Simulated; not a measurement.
Task: The mean radii <r> (bohr) of the occupied orbitals of an atom or ion are listed with their occupations. Calculated with a radial shooting solver on a logarithmic mesh with Libxc functionals: scalar-relativistic Kohn-Sham, LDA (Slater exchange, VWN5 correlation), spin-polarised, spherical densities, finite nucleus; Fermi nuclear charge, rms radius of each element as measured or else 0.836 A^(1/3) + 0.57 fm.

| orbital | occ. | <r> |
|---|---|---|
| 1s down | 1 | 0.01367 |
| 1s up | 1 | 0.01367 |
| 2s up | 1 | 0.05737 |
| 2s down | 1 | 0.05737 |
| 2p up | 3 | 0.05341 |
| 2p down | 3 | 0.05341 |
| 3s up | 1 | 0.1472 |
| 3s down | 1 | 0.1472 |
| 3p up | 3 | 0.1510 |
| 3p down | 3 | 0.1509 |
| 3d up | 5 | 0.1371 |
| 3d down | 5 | 0.1371 |
| 4s up | 1 | 0.3029 |
| 4s down | 1 | 0.3030 |
| 4p up | 3 | 0.3196 |
| 4p down | 3 | 0.3197 |
| 4d up | 5 | 0.3205 |
| 4d down | 5 | 0.3206 |
| 4f up | 1 | 0.2969 |

Name the element and its charge. Open shells, if any, are filled with parallel spins first.

Result: Z = 92, uranium, charge +45: U45+ in [Kr] 4d10 4f1. The 1s radius gives Z: for a bare nucleus <r> = (2 gamma + 1)/(2Z) with gamma = sqrt(1 - (Z/c)^2), 0.01349 bohr for Z = 92, and screening makes it slightly larger (0.01367 here). The occupations add up to 47, and the charge is Z minus that.

The calculation behind this took 0.2 s (wall time) on one thread (processor not recorded).
